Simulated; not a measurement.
## Telling isomers of CHAlCuP apart by their spectra

These gas-phase data were calculated for one isomer of CHAlCuP at r2SCAN-D4/def2-SVP (harmonic, unscaled wavenumbers; equilibrium rotational constants with average atomic masses):

- rotational constants: 10.42, 0.8996, 0.828 GHz
- all wavenumbers above 1500 cm⁻¹: 1885

Candidates:

(1) `[Cu][Al]1[CH]=[P]1`, a singlet
(2) `P#[C][AlH][Cu]`, a singlet

**Question.** Which structure fits?

**Answer.** Candidate (2). The band at 1885 cm⁻¹ lies where the Al–H stretch is expected; (1) has no mode between 1700 and 2050 cm⁻¹.

The same quantities for all candidates:

```
     rotational constants (GHz)  wavenumbers above 1500 cm⁻¹  E above the lowest, r2SCAN-D4/def2-SVP (kcal/mol)
(1)        18.32, 1.052, 0.9947                         3132                                                0.0
(2)        10.42, 0.8996, 0.828                         1885                                                6.7
```

Programs: an electronic-structure code.

Run times: 4 timed runs behind this (inputs of 5 atoms) needed 18 to 57 s of wall time each, on 2 threads of Arm Neoverse V1. The hosts were shared with other jobs. The program was a development build.
